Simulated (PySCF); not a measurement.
H2AlAsF2, singlet, geometry from GFN2-xTB (such geometries of metal compounds can be far from the true shape), with bond 4-2 at 2.4 times its length.

The PySCF input:
```python
from pyscf import gto, scf, mcscf
import numpy

mol = gto.Mole()
mol.atom = '''
    Al    0.74398331    0.68311664   -0.08653389
    As   -0.97029723   -0.94295627    0.19443042
    H    -0.72616902   -1.32095806   -1.25221703
    H    -3.30719677    1.58343380   -0.93161476
    F     0.44315223    2.19516608   -0.69730862
    F     2.33664778    0.41019971    0.27905404
'''
mol.basis = 'sto-3g'
mol.verbose = 4
mol.build()

mf = scf.RHF(mol)
mf.kernel()
mc = mcscf.CASSCF(mf, 2, 2)
mc.fix_spin_(ss=0.0)
mc = mc.state_average_([0.5, 0.5])
mc.kernel()
```

What SCF-reference HOMO energy does SA2-CASSCF(2,2)/STO-3G in PySCF give?

-3.69 eV

Estimate the total energy of the lowest state that SA2-CASSCF(2,2)/STO-3G returns for this input.

-2645.5126 Eh

What SCF-reference HOMO-LUMO gap does SA2-CASSCF(2,2)/STO-3G give?

4.80 eV

Give the number of basis functions at the level SA2-CASSCF(2,2)/STO-3G.

39
